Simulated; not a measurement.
**Nudged elastic band run: BrF₄H₂OTa**

Input file:

```yaml
crystal:
  periodic: [false, false, false]
  atoms:
    - { symbol: Ta, position_ang: [-0.070836, -0.565546, 0.208358] }
    - { symbol: O, position_ang: [2.09247, -0.124154, 0.336257] }
    - { symbol: H, position_ang: [2.366112, 0.810663, 0.450419] }
    - { symbol: F, position_ang: [-0.109202, -0.076086, 2.030807] }
    - { symbol: F, position_ang: [0.218886, -0.921511, -1.613182] }
    - { symbol: F, position_ang: [0.11258, 1.265184, -0.182295] }
    - { symbol: F, position_ang: [-1.89083, -0.886225, 0.129327] }
    - { symbol: Br, position_ang: [0.859367, -2.79141, 0.823308] }
    - { symbol: H, position_ang: [2.684349, -0.745115, 0.8117] }
basis:
  gaussian: { orbitals: def2-SVP }
hamiltonian:
  xc: lda
neb:
  order_check: false
  images: 5
  f_tol: 0.03
  max_iterations: 60
  final_atoms:
    - { symbol: Ta, position_ang: [-0.07579697, -0.52559537, 0.2321823] }
    - { symbol: O, position_ang: [2.05911113, 0.04727916, 0.39541918] }
    - { symbol: H, position_ang: [2.44446642, 0.1086192, 1.2942621] }
    - { symbol: F, position_ang: [0.12522825, 0.14544747, 1.97623796] }
    - { symbol: F, position_ang: [0.66671517, -0.91823668, -1.44845986] }
    - { symbol: F, position_ang: [-0.35747871, 1.23242787, -0.35742992] }
    - { symbol: F, position_ang: [-1.86928774, -0.95902412, 0.0825822] }
    - { symbol: Br, position_ang: [0.57417777, -2.79769788, 1.04345504] }
    - { symbol: H, position_ang: [2.69576068, -0.36741965, -0.22354999] }
  initial_path:
    images:
      - { positions_ang: [[-0.070836, -0.565546, 0.208358], [2.09247, -0.124154, 0.336257], [2.366112, 0.810663, 0.450419], [-0.109202, -0.076086, 2.030807], [0.218886, -0.921511, -1.613182], [0.11258, 1.265184, -0.182295], [-1.89083, -0.886225, 0.129327], [0.859367, -2.79141, 0.823308], [2.684349, -0.745115, 0.8117]] }
      - { positions_ang: [[-0.04715531, -0.38656502, 0.1269695], [2.18501242, -0.08756633, 0.21814074], [2.47869254, 0.37828605, 0.57027396], [-0.07780018, -0.01517135, 1.98366695], [0.15106024, -0.66896203, -1.72912196], [-0.24957062, 1.38774609, -0.17494063], [-1.57909578, -1.15803332, 0.11094805], [0.88342865, -2.62166287, 1.09037214], [2.51832405, -0.86227123, 0.79839025]] }
      - { positions_ang: [[-0.02347461, -0.20758405, 0.045581], [2.27755484, -0.05097865, 0.10002448], [2.59127307, -0.05409089, 0.69012891], [-0.04639836, 0.0457433, 1.93652691], [0.08323447, -0.41641305, -1.84506191], [-0.61172125, 1.51030818, -0.16758626], [-1.26736156, -1.42984165, 0.09256909], [0.90749029, -2.45191573, 1.35743628], [2.3522991, -0.97942746, 0.7850805]] }
      - { positions_ang: [[0.00020608, -0.02860307, -0.03580751], [2.37009726, -0.01439098, -0.01809178], [2.70385361, -0.48646784, 0.80998387], [-0.01499654, 0.10665795, 1.88938686], [0.01540871, -0.16386408, -1.96100187], [-0.97387187, 1.63287028, -0.16023188], [-0.95562734, -1.70164997, 0.07419014], [0.93155194, -2.2821686, 1.62450042], [2.18627415, -1.09658369, 0.77177075]] }
      - { positions_ang: [[-0.02512827, -0.19426717, 0.05352243], [2.26643522, 0.00616574, 0.11974521], [2.61739121, -0.28810549, 0.97140995], [0.03174506, 0.11958779, 1.91833722], [0.23251086, -0.41532161, -1.79015453], [-0.76840748, 1.49938947, -0.22596456], [-1.26018081, -1.45410802, 0.07698749], [0.81242721, -2.45401169, 1.43081862], [2.35610299, -0.85352901, 0.43999717]] }
      - { positions_ang: [[-0.05046262, -0.35993127, 0.14285237], [2.16277317, 0.02672245, 0.25758219], [2.53092882, -0.08974315, 1.13283602], [0.07848665, 0.13251763, 1.94728759], [0.44961302, -0.66677915, -1.6193072], [-0.5629431, 1.36590867, -0.29169724], [-1.56473427, -1.20656607, 0.07978484], [0.69330249, -2.62585479, 1.23713683], [2.52593184, -0.61047433, 0.10822359]] }
      - { positions_ang: [[-0.07579697, -0.52559537, 0.2321823], [2.05911113, 0.04727916, 0.39541918], [2.44446642, 0.1086192, 1.2942621], [0.12522825, 0.14544747, 1.97623796], [0.66671517, -0.91823668, -1.44845986], [-0.35747871, 1.23242787, -0.35742992], [-1.86928774, -0.95902412, 0.0825822], [0.57417777, -2.79769788, 1.04345504], [2.69576068, -0.36741965, -0.22354999]] }
```

Run as:

```bash
$ dft run input.yaml --threads 4 --pin off --max-ram 5120MiB --backend cpu --events-out ev --progress --plain --runs-dir out
```

Output, in part (warnings, iteration lines, the closing report on the highest movable image, with atoms numbered from 0):

```
NEB end point (image 0): max|allowed force component| = 2.293e-2 eV/Å (the criterion of neb.relax_end_points is 1.000e-2)
NEB end point (image 6): max|allowed force component| = 2.507e-2 eV/Å (the criterion of neb.relax_end_points is 1.000e-2)
NEB iter   1: max|band force component| = 4.314e1 eV/Å  barrier→ = 8.9134 eV  barrier← = 8.9003 eV  Δτ_max = 0.2000 Å  (225 SCF iters)
NEB iter   2: max|band force component| = 1.552e1 eV/Å  barrier→ = 2.9788 eV  barrier← = 2.9656 eV  Δτ_max = 0.2000 Å  (200 SCF iters)
NEB iter   3: max|band force component| = 7.240e0 eV/Å  barrier→ = 2.4017 eV  barrier← = 2.3886 eV  Δτ_max = 0.2000 Å  (183 SCF iters)
NEB iter   4: max|band force component| = 1.989e0 eV/Å  barrier→ = 1.6022 eV  barrier← = 1.5891 eV  Δτ_max = 0.2000 Å  (180 SCF iters)
NEB iter   5: max|band force component| = 1.103e0 eV/Å  barrier→ = 1.2745 eV  barrier← = 1.2613 eV  Δτ_max = 0.1943 Å  (176 SCF iters)
NEB iter   6: max|band force component| = 1.320e0 eV/Å  barrier→ = 1.1210 eV  barrier← = 1.1079 eV  Δτ_max = 0.1002 Å  (169 SCF iters)
NEB iter   7: max|band force component| = 1.123e0 eV/Å  barrier→ = 1.0694 eV  barrier← = 1.0562 eV  Δτ_max = 0.1002 Å  (168 SCF iters)
NEB iter   8: max|band force component| = 8.651e-1 eV/Å  barrier→ = 0.9621 eV  barrier← = 0.9489 eV  Δτ_max = 0.1002 Å  (176 SCF iters)
NEB iter   9: max|band force component| = 1.291e0 eV/Å  barrier→ = 0.8102 eV  barrier← = 0.7971 eV  Δτ_max = 0.1001 Å  (169 SCF iters)
NEB iter  10: max|band force component| = 1.221e0 eV/Å  barrier→ = 0.6426 eV  barrier← = 0.6294 eV  Δτ_max = 0.1999 Å  (166 SCF iters)
NEB iter  11: max|band force component| = 3.546e0 eV/Å  barrier→ = 0.6295 eV  barrier← = 0.6164 eV  Δτ_max = 0.0984 Å  (176 SCF iters)
NEB iter  12: max|band force component| = 9.916e-1 eV/Å  barrier→ = 0.3702 eV  barrier← = 0.3571 eV  Δτ_max = 0.2000 Å  (165 SCF iters)
NEB iter  13: max|band force component| = 4.240e-1 eV/Å  barrier→ = 0.2224 eV  barrier← = 0.2093 eV  CI = image 3  Δτ_max = 0.2000 Å  (174 SCF iters)
NEB iter  14: max|band force component| = 1.176e0 eV/Å  barrier→ = 0.1304 eV  barrier← = 0.1172 eV  CI = image 3  Δτ_max = 0.1013 Å  (166 SCF iters)
NEB iter  15: max|band force component| = 1.026e0 eV/Å  barrier→ = 0.1098 eV  barrier← = 0.0967 eV  CI = image 3  Δτ_max = 0.1762 Å  (167 SCF iters)
NEB iter  16: max|band force component| = 5.312e-1 eV/Å  barrier→ = 0.1702 eV  barrier← = 0.1570 eV  CI = image 3  Δτ_max = 0.2000 Å  (168 SCF iters)
NEB iter  17: max|band force component| = 6.257e-1 eV/Å  barrier→ = 0.0745 eV  barrier← = 0.0613 eV  CI = image 3  Δτ_max = 0.0999 Å  (165 SCF iters)
NEB iter  18: max|band force component| = 4.253e-1 eV/Å  barrier→ = 0.0873 eV  barrier← = 0.0741 eV  CI = image 3  Δτ_max = 0.2000 Å  (161 SCF iters)
NEB iter  19: max|band force component| = 4.502e-1 eV/Å  barrier→ = 0.1276 eV  barrier← = 0.1145 eV  CI = image 3  Δτ_max = 0.2000 Å  (169 SCF iters)
NEB iter  20: max|band force component| = 4.644e-1 eV/Å  barrier→ = 0.0769 eV  barrier← = 0.0637 eV  CI = image 3  Δτ_max = 0.1503 Å  (169 SCF iters)
NEB iter  21: max|band force component| = 3.529e-1 eV/Å  barrier→ = 0.1250 eV  barrier← = 0.1119 eV  CI = image 3  Δτ_max = 0.1909 Å  (164 SCF iters)
NEB iter  22: max|band force component| = 3.233e-1 eV/Å  barrier→ = 0.1174 eV  barrier← = 0.1043 eV  CI = image 3  Δτ_max = 0.1957 Å  (166 SCF iters)
NEB iter  23: max|band force component| = 2.303e-1 eV/Å  barrier→ = 0.0606 eV  barrier← = 0.0475 eV  CI = image 3  Δτ_max = 0.1609 Å  (163 SCF iters)
NEB iter  24: max|band force component| = 3.045e-1 eV/Å  barrier→ = 0.0933 eV  barrier← = 0.0801 eV  CI = image 3  Δτ_max = 0.2000 Å  (164 SCF iters)
NEB iter  25: max|band force component| = 1.898e-1 eV/Å  barrier→ = 0.0617 eV  barrier← = 0.0486 eV  CI = image 3  Δτ_max = 0.1841 Å  (168 SCF iters)
NEB iter  26: max|band force component| = 3.086e-1 eV/Å  barrier→ = 0.0952 eV  barrier← = 0.0820 eV  CI = image 3  Δτ_max = 0.1959 Å  (162 SCF iters)
NEB iter  27: max|band force component| = 2.550e-1 eV/Å  barrier→ = 0.0740 eV  barrier← = 0.0609 eV  CI = image 3  Δτ_max = 0.1705 Å  (168 SCF iters)
NEB iter  28: max|band force component| = 2.749e-1 eV/Å  barrier→ = 0.1144 eV  barrier← = 0.1012 eV  CI = image 3  Δτ_max = 0.0860 Å  (168 SCF iters)
NEB iter  29: max|band force component| = 2.551e-1 eV/Å  barrier→ = 0.0860 eV  barrier← = 0.0728 eV  CI = image 3  Δτ_max = 0.1698 Å  (164 SCF iters)
NEB iter  30: max|band force component| = 3.016e-1 eV/Å  barrier→ = 0.1539 eV  barrier← = 0.1407 eV  CI = image 3  Δτ_max = 0.0859 Å  (169 SCF iters)
NEB iter  31: max|band force component| = 4.105e-1 eV/Å  barrier→ = 0.1374 eV  barrier← = 0.1242 eV  CI = image 3  Δτ_max = 0.1695 Å  (155 SCF iters)
NEB iter  32: max|band force component| = 2.002e-1 eV/Å  barrier→ = 0.0608 eV  barrier← = 0.0477 eV  CI = image 3  Δτ_max = 0.1661 Å  (169 SCF iters)
NEB iter  33: max|band force component| = 3.832e-1 eV/Å  barrier→ = 0.0852 eV  barrier← = 0.0721 eV  CI = image 3  Δτ_max = 0.1708 Å  (164 SCF iters)
NEB iter  34: max|band force component| = 5.714e-1 eV/Å  barrier→ = 0.1508 eV  barrier← = 0.1377 eV  CI = image 3  Δτ_max = 0.2000 Å  (171 SCF iters)
NEB iter  35: max|band force component| = 3.341e-1 eV/Å  barrier→ = 0.0764 eV  barrier← = 0.0632 eV  CI = image 3  Δτ_max = 0.1939 Å  (167 SCF iters)
NEB iter  36: max|band force component| = 5.330e-1 eV/Å  barrier→ = 0.1243 eV  barrier← = 0.1111 eV  CI = image 3  Δτ_max = 0.2000 Å  (168 SCF iters)
NEB iter  37: max|band force component| = 3.710e-1 eV/Å  barrier→ = 0.0812 eV  barrier← = 0.0680 eV  CI = image 3  Δτ_max = 0.2000 Å  (169 SCF iters)
NEB iter  38: max|band force component| = 4.782e-1 eV/Å  barrier→ = 0.1332 eV  barrier← = 0.1200 eV  CI = image 3  Δτ_max = 0.2000 Å  (169 SCF iters)
NEB iter  39: max|band force component| = 3.664e-1 eV/Å  barrier→ = 0.1023 eV  barrier← = 0.0892 eV  CI = image 3  Δτ_max = 0.1927 Å  (164 SCF iters)
NEB iter  40: max|band force component| = 4.873e-1 eV/Å  barrier→ = 0.0821 eV  barrier← = 0.0690 eV  CI = image 3  Δτ_max = 0.1948 Å  (160 SCF iters)
NEB iter  41: max|band force component| = 3.489e-1 eV/Å  barrier→ = 0.0712 eV  barrier← = 0.0581 eV  CI = image 3  Δτ_max = 0.2000 Å  (159 SCF iters)
NEB iter  42: max|band force component| = 1.887e-1 eV/Å  barrier→ = 0.0407 eV  barrier← = 0.0276 eV  CI = image 3  Δτ_max = 0.0625 Å  (161 SCF iters)
NEB iter  43: max|band force component| = 2.218e-1 eV/Å  barrier→ = 0.0329 eV  barrier← = 0.0197 eV  CI = image 3  Δτ_max = 0.0317 Å  (157 SCF iters)
NEB iter  44: max|band force component| = 1.383e-1 eV/Å  barrier→ = 0.0296 eV  barrier← = 0.0164 eV  CI = image 3  Δτ_max = 0.0493 Å  (156 SCF iters)
NEB iter  45: max|band force component| = 1.929e-1 eV/Å  barrier→ = 0.0287 eV  barrier← = 0.0155 eV  CI = image 2  Δτ_max = 0.0634 Å  (156 SCF iters)
NEB iter  46: max|band force component| = 3.813e-1 eV/Å  barrier→ = 0.0300 eV  barrier← = 0.0168 eV  CI = image 4  Δτ_max = 0.0629 Å  (154 SCF iters)
NEB iter  47: max|band force component| = 7.106e-1 eV/Å  barrier→ = 0.0315 eV  barrier← = 0.0183 eV  CI = image 3  Δτ_max = 0.1102 Å  (154 SCF iters)
NEB iter  48: max|band force component| = 5.929e-1 eV/Å  barrier→ = 0.0433 eV  barrier← = 0.0301 eV  CI = image 4  Δτ_max = 0.2000 Å  (160 SCF iters)
NEB iter  49: max|band force component| = 9.774e-2 eV/Å  barrier→ = 0.0307 eV  barrier← = 0.0176 eV  CI = image 4  Δτ_max = 0.0349 Å  (159 SCF iters)
NEB iter  50: max|band force component| = 5.824e-2 eV/Å  barrier→ = 0.0292 eV  barrier← = 0.0161 eV  CI = image 4  Δτ_max = 0.0124 Å  (156 SCF iters)
NEB iter  51: max|band force component| = 3.188e-2 eV/Å  barrier→ = 0.0290 eV  barrier← = 0.0158 eV  CI = image 4  Δτ_max = 0.0146 Å  (158 SCF iters)
NEB iter  52: max|band force component| = 1.870e-2 eV/Å  barrier→ = 0.0291 eV  barrier← = 0.0159 eV  CI = image 4  Δτ_max = 0.0000 Å  (324 SCF iters)
Total energy: -84353.43452435 eV, -3099.9315419583 hartree
Atom 0 at    -0.076181    -0.522789     0.198532 Å, force    -0.004086    -0.009415     0.005444 eV/Å
Atom 1 at     2.086292     0.062344     0.271305 Å, force     0.012830    -0.015933     0.005913 eV/Å
Atom 2 at     2.271378     0.418053     1.168810 Å, force    -0.006596     0.007398     0.004045 eV/Å
Atom 3 at     0.182092     0.092320     1.965712 Å, force     0.004349    -0.000255    -0.000998 eV/Å
Atom 4 at     0.446698    -0.888449    -1.559986 Å, force     0.003926     0.000778    -0.003800 eV/Å
Atom 5 at    -0.289007     1.271925    -0.286576 Å, force    -0.001112     0.003364    -0.002473 eV/Å
Atom 6 at    -1.865034    -0.992600     0.208002 Å, force     0.001738     0.001820     0.000671 eV/Å
Atom 7 at     0.836109    -2.755774     0.878253 Å, force    -0.002639     0.003070     0.000385 eV/Å
Atom 8 at     2.670550    -0.719229     0.150648 Å, force    -0.008411     0.009172    -0.009187 eV/Å
Dipole moment:     0.751263     0.112991     0.208144 e Å
```

The forces met the threshold. A vibrational analysis at the climbing image gives one clearly imaginary mode, 59i cm⁻¹: a first-order saddle point.

Final band:

| image | path coordinate (Å) | energy (kcal/mol) |
| --- | --- | --- |
| 0 | 0.00 | 0.0 |
| 1 | 0.33 | 0.2 |
| 2 | 0.65 | 0.5 |
| 3 | 0.98 | 0.7 |
| 4 | 1.30 | 0.7 |
| 5 | 1.70 | 0.5 |
| 6 | 2.09 | 0.3 |

Run time: 3.1 min on 4 threads of Intel(R) Xeon(R) 6975P-C (Granite Rapids) (shared host), peak memory 0.23 GiB.
